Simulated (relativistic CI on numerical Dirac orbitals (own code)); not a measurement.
Radial Dirac CI calculation of Th.

Command:

```sh
python run_levels.py task.json out
```

Input:

```
atom Th  Z=90  charge=0  electrons=90
nucleus A=232  rms_radius_fm=5.7848
hamiltonian dirac-coulomb  breit=on  qed=on  c_scale=1
orbitals kli  potential=per-configuration
slater_scale 1
correlation none
mixing on
grid step=0.0125 r_max=226.52
scf mixing=0.9 start=green max_iterations=150 tolerance=2e-08 node_fill=0.05
configurations
  [Rn] 6d2 7s2
  [Rn] 6d3 7s
  [Rn] 6d4
  [Rn] 6d2 7s 7p
  [Rn] 5f 6d 7s2
end
```

Output:

```
SCF 1: [Rn] 6d2 7s2
 iter      energy (Ha)   residual   last orbital (Ha)
    1    -26496.699995   1.75e+00     -0.17567
    2    -26505.567023   1.27e+00     -0.25422
    3    -26510.384683   1.59e-01     -0.28899
    4    -26510.438698   3.48e-02     -0.26034
    5    -26510.440475   5.53e-03     -0.26223
    6    -26510.439675   1.04e-03     -0.26222
    7    -26510.439883   7.26e-05     -0.26246
    8    -26510.439870   1.08e-05     -0.26245
    9    -26510.439869   5.30e-07     -0.26245
   10    -26510.439869   9.10e-08     -0.26245
   11    -26510.439869   2.46e-08     -0.26245
   12    -26510.439869   1.10e-10     -0.26245
SCF 2: [Rn] 6d3 7s
 iter      energy (Ha)   residual   last orbital (Ha)
    1    -26496.633508   1.75e+00     -0.17567
    2    -26505.510880   1.27e+00     -0.25026
    3    -26510.324546   1.73e-01     -0.27450
    4    -26510.392966   3.32e-02     -0.23448
    5    -26510.396542   4.77e-03     -0.23834
    6    -26510.395701   1.65e-03     -0.23599
    7    -26510.395944   1.05e-04     -0.23672
    8    -26510.395937   1.10e-06     -0.23675
    9    -26510.395937   4.77e-07     -0.23675
   10    -26510.395937   5.27e-09     -0.23675
SCF 3: [Rn] 6d4
 iter      energy (Ha)   residual   last orbital (Ha)
    1    -26496.551299   1.76e+00     -0.08348
    2    -26505.430037   1.27e+00     -0.17667
    3    -26510.236111   1.88e-01     -0.21730
    4    -26510.325166   3.49e-02     -0.13942
    5    -26510.328896   6.11e-03     -0.15003
    6    -26510.328426   7.08e-04     -0.14666
    7    -26510.328561   6.27e-05     -0.14682
    8    -26510.328567   2.44e-06     -0.14686
    9    -26510.328567   3.63e-07     -0.14686
   10    -26510.328567   1.40e-08     -0.14686
SCF 4: [Rn] 6d2 7s 7p
 iter      energy (Ha)   residual   last orbital (Ha)
    1    -26496.592689   1.75e+00     -0.09395
    2    -26505.549835   1.23e+00     -0.16019
    3    -26510.299755   1.78e-01     -0.14648
    4    -26510.356914   3.50e-02     -0.11772
    5    -26510.357072   4.59e-03     -0.11544
    6    -26510.357006   7.14e-04     -0.11377
    7    -26510.357130   4.24e-05     -0.11386
    8    -26510.357133   2.96e-06     -0.11386
    9    -26510.357133   1.46e-07     -0.11386
   10    -26510.357133   5.80e-09     -0.11386
SCF 5: [Rn] 5f 6d 7s2
 iter      energy (Ha)   residual   last orbital (Ha)
    1    -26496.104106   1.78e+00     -0.17567
    2    -26503.708422   1.64e+00     -0.19648
    3    -26510.238046   2.85e-01     -0.31380
    4    -26510.374536   5.95e-02     -0.26567
    5    -26510.378480   3.05e-02     -0.28413
    6    -26510.378197   1.93e-02     -0.29167
    7    -26510.376173   4.28e-03     -0.30512
    8    -26510.376029   1.79e-03     -0.30938
    9    -26510.375939   3.75e-04     -0.31229
   10    -26510.375959   3.56e-04     -0.31257
   11    -26510.376025   1.39e-04     -0.31182
   12    -26510.376012   5.90e-06     -0.31204
   13    -26510.376013   2.97e-07     -0.31203
   14    -26510.376013   5.19e-09     -0.31203
orbital energies (Ha): 5d3/2 -3.5177  5d5/2 -3.2709  6s -1.7452  6p1/2 -1.1460  6p3/2 -0.8652  6d3/2 -0.2197  6d5/2 -0.2020  7s -0.2624
configuration averages (Ha): Dirac-Coulomb, Breit, QED
  6d2 7s2                     -26510.439869   34.663786   24.279515
  6d3 7s                      -26510.395937   34.663331   24.278899
  6d4                         -26510.328567   34.662925   24.278337
  6d2 7s 7p                   -26510.357133   34.663772   24.279090
  6d 7s2 5f                   -26510.376013   34.660780   24.278865
levels: no., configuration, term, J, E (cm-1), weight
   1 6d2 7s2                3F   2                0.0  0.78
   2 6d2 7s2                3P   0              742.9  0.57
   3 6d2 7s2                3P   1             1263.7  0.57
   4 6d2 7s2                3P   2             1762.3  0.48
   5 6d2 7s2                3F   3             1850.2  0.87
   6 6d3 7s                 5F   1             2966.3  0.98
   7 6d3 7s                 5F   2             3441.0  0.99
   8 6d2 7s2                3F   4             3640.6  0.82
   9 6d3 7s                 5F   3             4146.7  0.99
  10 6d3 7s                 5F   4             5063.4  0.98
  11 6d2 7s2                1D   2             5524.1  0.59
  12 6d2 7s 7p              5G*  2             5915.2  0.89
  13 6d3 7s                 5F   5             6117.8  0.97
  14 6d2 7s 7p              5G*  3             7433.3  0.88
lowest total energy -26451.539314 Ha
end: converged
```

Against the reference input this run has: SCF mixing 0.9, end of the grid at 226.52 bohr. The reference run ends at -26451.539314 Ha with Breit and QED terms. The change (SCF mixing 0.9, end of the grid at 226.52 bohr) leaves the energy and the levels as they were.

With so few configurations and no correlation, terms lie too far apart (by 10 to 50 % or more near neutrality), their order can be wrong, and levels of other configurations are missing. Terms and fine structure of an open d or f shell near neutrality can be off by tens of per cent either way. Levels that differ in their count of f electrons can be misplaced by tens of thousands of cm⁻¹.
